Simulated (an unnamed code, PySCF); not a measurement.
C₂H₆N₂OSi, SMILES N[Si@H]1N=COC1.

The structure is a stationary point at B3LYP-D3(BJ)/def2-SVP. The structure was generated by enumeration; whether it is a known compound was not checked. One conformer was computed; it need not be the lowest.

Vertical ionisation energy (IE) and electron affinity (EA) in eV. Rows of orbital energies are one-electron estimates. Where ΔSCF, EOM or ADC give a negative EA the extra electron is unbound and the value depends on the basis.

```tsv
level	IE	EA
−ε(HOMO), −ε(LUMO), r2SCAN/def2-TZVP (PySCF)	6.25	0.78
−ε(HOMO), −ε(LUMO), PBE/def2-TZVP (PySCF)	(withheld)	(withheld)
ΔSCF, PBE0/def2-SVPD (unnamed code), final states of multiplicity 2 and 2	9.35	-1.41
ΔSCF, PBE/def2-SVPD (unnamed code), final states of multiplicity 2 and 2	8.97	-1.17
```

Some entries are withheld; supply them. (An estimate is asked for; the answer gives what the named calculation found.)


- −ε(HOMO), −ε(LUMO), PBE/def2-TZVP (PySCF), IE: 5.95
- −ε(HOMO), −ε(LUMO), PBE/def2-TZVP (PySCF), EA: 1.04

What vertical singlet–triplet gap does ΔSCF give with PBE0/def2-SVPD (unnamed code) and with PBE/def2-SVPD (unnamed code)? (Estimate from the structure and the level; the computed values follow.)

4.96 and 4.84 eV (triplet above singlet where positive).
